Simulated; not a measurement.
Reactions of C2H10OSi2, SMILES `O[SiH2]CC[SiH3]`.

Gas-phase electronic energies from the program, PBE0-D4/def2-TZVP geometries. CCSD(T)/CBS is the MP2 limit (def2-TZVPP, def2-QZVPP) plus CCSD(T) − MP2 in def2-TZVPP, frozen cores. This one scheme is used for every species. Double bonds are as drawn, so ΔE can hold a change between cis and trans. For Ge, Se outer-core shells are correlated without core-valence functions, which leaves a few kJ/mol of doubt a bond. Scalar relativity is left out up to krypton. Each species was taken in one conformer, which may not be the lowest.

Problem. Order these by ΔE at CCSD(T)/CBS, lowest first. (Estimate.)
A. `O[SiH2]CC[SiH3]` + `[CH3][GeH]([F])[Cl]` → `[CH3][Ge]([F])([SiH3])[Cl]` + `CC[SiH2]O`
B. `O[SiH2]CC[SiH3]` + H₂O → `OC[SiH2]O` + `C[SiH3]`
C. `O[SiH2]CC[SiH3]` + `C=CCN` → `C=CCN[SiH3]` + `CC[SiH2]O`
D. `O[SiH2]CC[SiH3]` + CH₄ → `CCC[SiH2]O` + SiH₄
E. `O[SiH2]CC[SiH3]` + `[SiH3][SeH]` → `O[SiH2][Se][SiH3]` + `CC[SiH3]`
F. `O[SiH2]CC[SiH3]` + `[OH][AlH2]` → `O[SiH2][O][AlH2]` + `CC[SiH3]`
G. `O[SiH2]CC[SiH3]` + `F/C=C\CF` → `F/C=C(\[SiH3])CF` + `CC[SiH2]O`

Solution. F (-138.8 kJ/mol), E (-82.1 kJ/mol), C (-60.5 kJ/mol), A (-27.4 kJ/mol), G (-11.1 kJ/mol), D (+39.6 kJ/mol), B (+59.2 kJ/mol).

Largest T1 diagnostic: 0.012, for `[OH][AlH2]`.

Wall-clock times of runs on species here: PBE0-D4/def2-TZVP vibrational analysis (16 runs), 0.8 s to 4.2 min each. They ran on 2 to 4 threads of various AMD EPYC, Arm Neoverse and Intel Xeon processors (where recorded), plus one NVIDIA H100 GPU for 2 of the runs. Some shared hosts and GPUs; development build.
